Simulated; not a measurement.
Series: Si29H36, surface. Isolated molecules, 0 K electronic values unless said otherwise. Each species was relaxed from one start; no search for lower structures was made at this level.

A: one H replaced by F (Si29H35-F)
B: one H replaced by vinyl (Si29H35-vinyl)
C: one SiH2 replaced by Si=S (Si29H34S (one Si=S double bond))
D: one SiH2 replaced by Si=O (Si29H34O (one Si=O double bond))
E: one H replaced by SH (Si29H35-SH)
F: one H replaced by NH2 (Si29H35-NH2)

Problem. Rank these by HOMO (lowest first), as CAM-B3LYP-D3(BJ)/def2-SVP // PBE-D3(BJ)/def2-SVP gives it.

Solution. A (-8.27 eV), B (-8.11 eV), E (-7.96 eV), F (-7.89 eV), D (-7.69 eV), C (-7.17 eV)
